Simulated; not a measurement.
CH5FO3Si can be A, `O[Si](O)(O)CF`, or B, `O[SiH2]OC(O)F`.

Isolated molecules relaxed with PBE0-D4/def2-TZVP; ΔE leaves out vibrations. CCSD(T)/CBS is the MP2 limit (def2-TZVPP, def2-QZVPP) plus CCSD(T) − MP2 in def2-TZVPP, frozen cores. Functionals use def2-TZVPP. B3LYP here is the variant with VWN-RPA as its local correlation; programs differ in this. One conformer a species, not always the lowest.

A:

Z-matrix (Å, degrees):
```
Si
O 1 1.637
O 1 1.629 2 106.8
O 1 1.636 2 107.8 3 -123.8
C 1 1.882 2 115.0 3 115.7
H 2 0.958 1 116.2 3 147.8
H 3 0.958 1 117.4 2 -30.8
H 4 0.959 1 116.3 2 -127.9
F 5 1.401 1 109.6 2 90.7
H 5 1.094 1 112.4 2 -29.5
H 5 1.095 1 111.0 2 -150.3
```

B:

Z-matrix (Å, degrees):
```
Si
O 1 1.663
O 1 1.635 2 112.1
H 1 1.474 2 104.4 3 116.2
H 1 1.482 2 109.0 3 -123.4
C 2 1.365 1 124.6 3 44.1
H 3 0.959 1 117.1 2 -78.7
O 6 1.351 2 111.8 1 150.9
F 6 1.400 2 107.7 1 29.9
H 6 1.092 2 112.8 1 -86.6
H 8 0.965 6 108.1 2 -40.9
```

Which is lower in electronic energy at CCSD(T)/CBS, and by how much? (An estimate is asked.)

The program gave: A, by 42.8 kcal/mol.

Give E(B) − E(A) in kcal/mol with HF/def2-TZVPP, PBE-D4, ωB97M-V, MP2/def2-TZVPP, B3LYP-D4, PBE0-D4, CCSD/def2-TZVPP. (An estimate is asked.)

The program gave: HF/def2-TZVPP 38.5, PBE-D4 38.8, ωB97M-V 40.8, MP2/def2-TZVPP 42.4, B3LYP-D4 40.9, PBE0-D4 39.7, CCSD/def2-TZVPP 41.0. None reverses the order clearly.

Largest T1 diagnostic: 0.012.

From PBE to PBE0 (25 % exact exchange), in def2-TZVPP and without D4, E(B) − E(A) moves by +0.9 kcal/mol. In def2-TZVPP, CCSD(T) changes the Hartree–Fock value by +2.0 kcal/mol (the triples alone add −0.4 kcal/mol) and MP2 changes it by +3.9 kcal/mol.

Wall times of runs on species here (11 atoms): PBE-D4/def2-TZVPP single point (2 runs), 2.8 to 2.9 s each; PBE0-D4/def2-TZVPP single point (2 runs), 3.4 to 3.6 s each; B3LYP-D4/def2-TZVPP single point (2 runs), 5.5 s each; MP2/def2-QZVPP single point (2 runs), 27 to 28 s each; PBE0-D4/def2-TZVP relaxation (2 runs), 54 to 55 s each; CCSD(T)/def2-TZVPP single point (2 runs), 5.7 to 5.9 min each. They ran on 4 threads of Arm Neoverse V1. The hosts were shared with other jobs. The program was a development build.
